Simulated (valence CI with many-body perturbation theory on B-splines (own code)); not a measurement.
# Mt³⁷⁺: what the settings do

Calculated by relativistic CI+MBPT: four valence electrons over a frozen Dirac-Fock core [Xe] 4f14, radial functions for each j: 6 s, 6 p, 5 d, 5 f, 1 g, with the one-electron correlation potential Σ1, the two-electron term Σ2, the three-electron term Σ3, Breit, model QED; selected CI, second order for the rest, scaled by the run's own slope (own B-spline code, finite nucleus).

The last digits are not significant, and no measured levels were compared; by estimate large intervals hold to a few tenths of a per cent, small ones and those within an open d or f shell to about a per cent. Only levels of the ground parity were solved; by the run's estimate the other parity begins above the list, which can be wrong where configurations are misplaced.

The reference run has the lowest level (5d3/2^4) J=0 and an ionisation energy of 1312.55 eV. Its largest variational space holds 8320 state functions.

Levels are named by their leading jj configuration (3d3/2^4 stands for four electrons in 3d with j = 3/2), which in mixed levels can hold well under half, so a name can repeat and another be missing. Letters in brackets count levels of one name in rising energy.

Changed runs:
A. Breit term on → off
B. shift of the energy in Σ1 (hartree) 0 → -28.017
C. core polarisation of operators on → off
D. Davidson tolerance 2e-05 → 0.03 (bad on purpose)

Excitation energies of the reference run in cm⁻¹, and shifts in cm⁻¹:

| Level | Reference | A | B | C | D |
| --- | --- | --- | --- | --- | --- |
| (5d3/2^3 5d5/2) J=1 | 248047 | +3710 | -16606 | 0 | 0 |
| (5d3/2^3 5d5/2) J=4 | 281011 | +4156 | -16609 | 0 | +0.1 |
| (5d3/2^3 5d5/2) J=2 | 287626 | +3939 | -16867 | 0 | +0.1 |
| (5d3/2^3 5d5/2) J=3 | 295061 | +3960 | -16770 | 0 | +0.1 |
| (5d3/2^2 5d5/2^2) J=2 [a] | 517846 | +7384 | -32946 | 0 | +0.1 |
| (5d3/2^2 5d5/2^2) J=0 [a] | 519039 | +7317 | -33157 | 0 | 0 |
| (5d3/2^2 5d5/2^2) J=4 [a] | 528670 | +7783 | -33244 | 0 | +0.1 |
| (5d3/2^2 5d5/2^2) J=3 [a] | 531126 | +7606 | -33254 | 0 | +0.1 |
| (5d3/2^2 5d5/2^2) J=5 | 543065 | +7993 | -33164 | 0 | +0.1 |
| (5d3/2^2 5d5/2^2) J=6 | 553028 | +8303 | -33194 | 0 | 0 |
| (5d3/2^2 5d5/2^2) J=1 | 553392 | +7506 | -33311 | 0 | +0.1 |
| (5d3/2^2 5d5/2^2) J=3 [b] | 560509 | +7677 | -33085 | 0 | +0.1 |
| Ionisation energy (eV) | 1312.55 | +1.13 | -3.27 | 0 | 0 |

No effect on these energies: C.

Timing: 5 timed runs behind this needed 47 to 55 s of wall time each (median 55 s), on one thread of Arm Neoverse V1. The hosts were shared, so the times are rough.
